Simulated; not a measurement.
Species: the iron ion Fe2+. Configuration: [Ne] 3s1.75 3p6 3d6 4p0.25 (fractional occupations, a model configuration).

Calculated with a radial shooting solver on a logarithmic mesh with Libxc functionals: Dirac Kohn-Sham, HCTH/407, spin-unpolarised, spherical densities, finite nucleus; open shells fill j = l - 1/2 first; Fermi nuclear charge, rms radius 3.7377 fm.

Energy parts (eV):
| part | energy |
|---|---|
| total | -34596.592 |
| kinetic | 35070.154 |
| electron-nucleus | -82316.803 |
| Hartree | 14170.933 |
| exchange-correlation | -1520.876 |

Orbitals (lengths in bohr, moments of r in powers of bohr; r(max) is where P^2 peaks):
orbital  occ.  eigenvalue (eV)   <1/r>   r(max)
1s1/2       2        -7015.798   25.96  0.03830
2s1/2       2        -842.2127   5.584   0.2224
2p1/2       2        -730.2469   5.531   0.1780
2p3/2       4        -717.7417   5.433   0.1805
3s1/2    1.75        -115.5236   1.754   0.7004
3p1/2       2         -82.5715   1.629   0.7075
3p3/2       4         -81.0195   1.607   0.7146
3d3/2       4         -28.3188   1.271   0.7039
3d5/2       2         -28.1525   1.265   0.7064
4s1/2       0         -21.0211  0.5174    2.181
4p1/2    0.25         -15.3155  0.4271    2.611
4p3/2       0         -15.2020  0.4235    2.634
4d3/2       0          -8.1793  0.3016    3.896
4d5/2       0          -8.1678  0.3015    3.901

The highest occupied level is 4p1/2 at -15.316 eV. The configuration is held as typed, so some empty levels lie below it. The density falls to 0.001 e/bohr^3 at r = 3.30 bohr. The electron density at the nucleus is 1.502e+04 e/bohr^3.

The calculation behind this needed 0.14 s of wall time on one thread (processor not recorded).
